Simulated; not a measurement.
Computed order of ionisation of oganesson. At each step one electron was removed from each of the four highest sub-shells of the ion before, moves of one valence electron (up to charge 6) and the configuration listed by NIST were tried, and the lowest configuration was kept. Method: Dirac Kohn-Sham, relativistic LDA (MacDonald-Vosko exchange, VWN5 correlation), spin-unpolarised, spherical densities, finite nucleus; Fermi nuclear charge, rms radius of each element as measured or else 0.836 A^(1/3) + 0.57 fm; computed with a radial shooting solver on a logarithmic mesh with Libxc functionals. Sub-shells are occupied by j as written (lower j first in brackets).

species             lowest configuration found  margin to the next tried (eV)  IE (eV)
Og28+                  [Hg] 5f(5/2: 6, 7/2: 4)                         11.873   808.54
Og29+                  [Hg] 5f(5/2: 6, 7/2: 3)                         12.133   847.79
Og30+                  [Hg] 5f(5/2: 6, 7/2: 2)                         12.396   887.57
Og31+                  [Hg] 5f(5/2: 6, 7/2: 1)                         12.662   927.87
Og32+                  [Hg] 5f(5/2: 6, 7/2: 0)                         12.930   976.27
Og33+    [Xe] 4f14 5d10 5f(5/2: 6, 7/2: 0) 6s1                          5.619   1008.3
Og34+        [Xe] 4f14 5d10 5f(5/2: 6, 7/2: 0)                          9.394   1053.8
Og35+        [Xe] 4f14 5d10 5f(5/2: 5, 7/2: 0)                         224.66   1096.4
Og36+        [Xe] 4f14 5d10 5f(5/2: 4, 7/2: 0)                         225.23   1139.5
Og37+        [Xe] 4f14 5d10 5f(5/2: 3, 7/2: 0)                         225.76   1183.2
Og38+        [Xe] 4f14 5d10 5f(5/2: 2, 7/2: 0)                         226.25   1227.3
Og39+        [Xe] 4f14 5d10 5f(5/2: 1, 7/2: 0)                         226.69   1271.9

Spin polarisation and multiplet splitting are left out, so open shells lie too high by an amount that depends on their filling.

Run times: 13 timed runs behind this took 0.15 to 0.19 s of wall time each (median 0.17 s), on one thread (processor not recorded).
